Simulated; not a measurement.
The numbers below are computed, except where a source is named.
Hs3+, configuration [Rn] 5f14 6d(up 3.5, down 0.5) 7s(up 0.5, down 0.5) (fractional occupations, a model configuration).

Code: a radial shooting solver on a logarithmic mesh with Libxc functionals. Model: non-relativistic Kohn-Sham, LDA (Slater exchange, Perdew-Wang correlation), spin-polarised, spherical densities, point nucleus; relativity is left out, which matters for an element this heavy.

Energy parts (eV):
| part | energy |
|---|---|
| total | -1021648.83 |
| kinetic | 1021414.06 |
| electron-nucleus | -2420025.31 |
| Hartree | 392016.21 |
| exchange-correlation | -15053.79 |

Orbitals (lengths in bohr, moments of r in powers of bohr; r(90%) holds 90 % of the orbital's charge):
orbital  occ.  eigenvalue (eV)      <r>  r(90%)
1s up       1        -140112.1  0.01399  0.0249
1s down     1        -140112.1  0.01399  0.0249
2s up       1        -25136.48  0.05821  0.0890
2s down     1        -25136.36  0.05821  0.0890
2p up       3        -24455.54  0.04898  0.0789
2p down     3        -24455.44  0.04898  0.0789
3s up       1        -6705.751   0.1432   0.208
3s down     1        -6705.693   0.1432   0.208
3p up       3        -6359.340   0.1352   0.201
3p down     3        -6359.285   0.1352   0.201
3d up       5        -5709.690   0.1164   0.179
3d down     5        -5709.612   0.1164   0.179
4s up       1        -1867.879   0.2973   0.421
4s down     1        -1867.792   0.2973   0.421
4p up       3        -1698.752   0.2943   0.422
4p down     3        -1698.661   0.2943   0.422
4d up       5        -1380.387   0.2858   0.419
4d down     5        -1380.284   0.2858   0.419
4f up       7        -932.0796   0.2647   0.402
4f down     7        -931.9840   0.2647   0.402
5s up       1        -460.0473   0.5868   0.824
5s down     1        -459.8626   0.5868   0.824
5p up       3        -387.5824   0.6026   0.852
5p down     3        -387.3925   0.6025   0.852
5d up       5        -256.5317   0.6420   0.925
5d down     5        -256.3127   0.6417   0.925
5f up       7         -92.3024   0.7622    1.15
5f down     7         -91.9126   0.7598    1.15
6s up       1         -95.6219    1.259    1.78
6s down     1         -94.1814    1.255    1.77
6p up       3         -72.8876    1.373    1.95
6p down     3         -71.2873    1.368    1.95
6d up     3.5         -37.9096    1.748    2.56
6d down   0.5         -36.1579    1.758    2.59
7s up     0.5         -27.5095    2.820    3.96
7s down   0.5         -26.6022    2.875    4.04

The highest occupied level is 7s down at -26.602 eV. Virial ratio -V/T = 2.00023. The density falls to 0.001 e/bohr^3 at r = 3.99 bohr. Spin moment in Bohr magnetons: 3. The spin density at the nucleus is -1.551 e/bohr^3 (1s -0.053, 2s -0.056, 3s -0.107, 4s -0.043, 5s 0.081, 6s -2.519, 7s 1.147).

The run behind this needed 0.32 s of wall time on one thread (processor not recorded).
